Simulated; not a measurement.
Isolated molecules relaxed with PBE0-D4/def2-TZVP; ΔE leaves out vibrations. CCSD(T)/CBS adds triple-zeta CCSD(T) − MP2 to the extrapolated MP2 energy (def2 sets, frozen cores). This one scheme is used for every species. Functionals use def2-TZVPP. Each species was taken in one conformer, which may not be the lowest.

Consider the ligand exchange at the Al–S bond: `[AlH2][S][AlH2]` + `OC=S` → `[AlH2][O]C=S` + `[AlH2][SH]`.

Question: Is it downhill or uphill in electronic energy at CCSD(T)/CBS, and by how much? (Best estimate.)

Answer: the program gave: Downhill: ΔE = -14.2 kJ/mol.

Question: What do these levels give: LDA (SPW92), PBE-QIDH, PBE0, CCSD(T)/def2-SVP, HF/def2-TZVPP, CCSD/CBS(def2)? (An estimate is asked.)

Answer: the program gave: LDA (SPW92) -7.0, PBE-QIDH -9.8, PBE0 -6.8, CCSD(T)/def2-SVP -19.6, HF/def2-TZVPP -26.4, CCSD/CBS(def2) -16.6 kJ/mol.

Largest T1 diagnostic among the species: 0.018.

In def2-TZVPP, CCSD(T) changes the Hartree–Fock value by +9.1 kJ/mol (the triples alone add +2.5 kJ/mol) and MP2 changes it by +10.8 kJ/mol. Leaving LDA and LC-ωPBE aside and taking each functional with its dispersion term where it has one, the values, not all of them listed here, spread over 19.3 kJ/mol, from CAM-B3LYP-D4 to PBE-D4.

Wall times of runs on species here (5 to 7 atoms): CCSD(T)/def2-SVP single point (4 runs), 0.5 to 0.8 s each; PBE0-D4/def2-TZVP vibrational analysis (4 runs), 22 to 63 s each. They ran on 2 threads of various AMD EPYC, Arm Neoverse and Intel Xeon processors (where recorded). Some hosts were shared, so the times are rough. The program was a development build.
